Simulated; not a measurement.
Values are calculated unless marked as measured or tabulated.
Neutral darmstadtium, 110 electrons, occupied as [Rn] 5f14 6d9 7s1 (a chosen configuration; the ground configuration is not known). Level of theory: Dirac Kohn-Sham, LDA (Slater exchange, Perdew-Wang correlation), spin-unpolarised, spherical densities, finite nucleus; open shells are shared between the two j in proportion to 2j + 1; Fermi nuclear charge, rms radius 6.05 fm (estimated from 0.836 A^(1/3) + 0.57 fm) (a radial shooting solver on a logarithmic mesh with Libxc functionals).

Unscreened Slater integrals over Kohn-Sham orbitals (cm^-1). Large and small components are both included.

integral,value
"F0(6d5/2,6d5/2)",98655
"F2(6d5/2,6d5/2)",50639
"F4(6d5/2,6d5/2)",33261
"F0(6d5/2,6d3/2)",103300
"F2(6d5/2,6d3/2)",53068
"G2(6d5/2,6d3/2)",52742
"G4(6d5/2,6d3/2)",34787
"F0(6d5/2,7s1/2)",83100
"G2(6d5/2,7s1/2)",32085
"F0(6d5/2,6p3/2)",116930
"F2(6d5/2,6p3/2)",55239
"G1(6d5/2,6p3/2)",62004
"G3(6d5/2,6p3/2)",38640
"F0(6d3/2,6d3/2)",108650
"F2(6d3/2,6d3/2)",56446
"F0(6d3/2,7s1/2)",85541
"G2(6d3/2,7s1/2)",28700
"F0(6d3/2,6p3/2)",124920
"F2(6d3/2,6p3/2)",62038
"G1(6d3/2,6p3/2)",73742
"G3(6d3/2,6p3/2)",45923
"F0(7s1/2,7s1/2)",74799
"F0(7s1/2,6p3/2)",91638
"G1(7s1/2,6p3/2)",12498
"F0(6p3/2,6p3/2)",152150
"F2(6p3/2,6p3/2)",83141

Run time: the run behind this needed 0.11 s (wall time) on one thread (processor not recorded).
